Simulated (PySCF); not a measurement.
C₂H₆NO (SMILES CC(N)=[OH+]), charge +1, singlet, at a GFN2-xTB geometry; DF-MP2/cc-pVDZ (PySCF).

This input is right and runs as meant.

PySCF was given this input:
```python
from pyscf import gto, scf, mp

mol = gto.M(
    atom='''
O     0.31859723    1.28234604    0.05551789
C     0.04598869    0.03047976   -0.00554695
N     0.97130854   -0.89086621   -0.03924743
C    -1.38335363   -0.33003445   -0.02103909
H     0.72828983   -1.87241852   -0.08436555
H    -1.96037592    0.45421182   -0.50831116
H    -1.56360514   -1.28823039   -0.49966096
H    -1.74648276   -0.38863017    1.00821425
H     1.96303337   -0.67815473   -0.01499862
H     1.25539266    1.54784533    0.08922707
''',
    basis='cc-pvdz',
    charge=1,
    verbose=3,
)

mf = scf.RHF(mol)
mf = mf.density_fit(auxbasis='def2-universal-jkfit')
mf.kernel()

pt = mp.MP2(mf, frozen=4)
pt.kernel()
print('E(MP2) = %.10f' % pt.e_tot)
```

It converges to -208.96089 Eh.

Edit:
```diff
-pt = mp.MP2(mf, frozen=4)
+pt = mp.MP2(mf)
 pt.kernel()
```

Task: What does the program do after this edit?

Result: frozen was left out, so core electrons are correlated in a valence basis. The run ends without an error, but with the wrong result: -208.97110 Eh against -208.96089 Eh for the correct input (-6.41 kcal/mol). Signs: MP2 correlation energy -0.6248 Eh in place of -0.6145 Eh.

Edit:
```diff
-pt = mp.MP2(mf, frozen=4)
+pt = mf.MP2(frozen=4)
 pt.kernel()
```

Task: Predict the outcome of the edited job.

Result: frozen was passed through mf.MP2(...) on a density-fitted mean field. The run ends without an error, but with the wrong result: -208.97110 Eh against -208.96089 Eh for the correct input (-6.41 kcal/mol). Signs: MP2 correlation energy -0.6248 Eh in place of -0.6145 Eh.

Edit:
```diff
-pt = mp.MP2(mf, frozen=4)
+pt = mp.MP2(mf)
 pt.kernel()
+pt.frozen = 4
 print('E(MP2) = %.10f' % pt.e_tot)
```

Task: Predict the outcome of the edited job.

Result: frozen was set behind kernel(). The run ends without an error, but with the wrong result: -208.97110 Eh against -208.96089 Eh for the correct input (-6.41 kcal/mol). Signs: MP2 correlation energy -0.6248 Eh in place of -0.6145 Eh.
